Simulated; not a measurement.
```yaml
crystal:
  periodic: [false, false, false]
  atoms:
    - {symbol: Cr, position_ang: [0.035085, 0.006952, -0.194468]}
    - {symbol: C, position_ang: [0.001293, -0.000427, 1.409723]}
    - {symbol: H, position_ang: [0.017365, 0.002153, 2.515480]}
    - {symbol: O, position_ang: [1.744526, 0.341173, -0.531530]}
    - {symbol: H, position_ang: [1.812689, 0.355413, -1.514580]}
    - {symbol: O, position_ang: [-1.038503, 1.281711, -0.749910]}
    - {symbol: H, position_ang: [-1.452007, 1.869048, -0.090731]}
    - {symbol: O, position_ang: [-0.479626, -1.577725, -0.751251]}
    - {symbol: H, position_ang: [-0.640832, -2.278308, -0.092723]}
basis:
  gaussian: {orbitals: cc-pVDZ}
hamiltonian: {xc: {name: revPBE}, dispersion: d4}
multiplicity: 3
```

```sh
$ dft run in.yaml --threads 4 --pin off --events-out ev --progress --plain --max-ram 3916MiB
```

It prints (some lines left out):

```
Error: YAML parse error: error: line 16 column 1: unknown field `multiplicity`, expected one of crystal, accuracy, basis, kpoints, hamiltonian, magnetization, projection, total_charge, correlation, batch, efield, external_charges, scf, relax, neb, saddle, md, ramp, phonons, dielectric, real_time, elastic, magnetic_configurations, gw, evaluate, workflow, output, checkpoint, execution
14 |   gaussian: {orbitals: cc-pVDZ}
15 | hamiltonian: {xc: {name: revPBE}, dispersion: d4}
16 | multiplicity: 3
```

**Question.** What is wrong with this run?

**Answer.** The input holds a key that doesn't belong there (the spin goes under magnetization). The program refused the input.

Time and hardware: the run behind this (9 atoms in its input) lasted 0.05 s of wall time on 4 threads of Arm Neoverse V1. The host was shared, and the program was a development build.
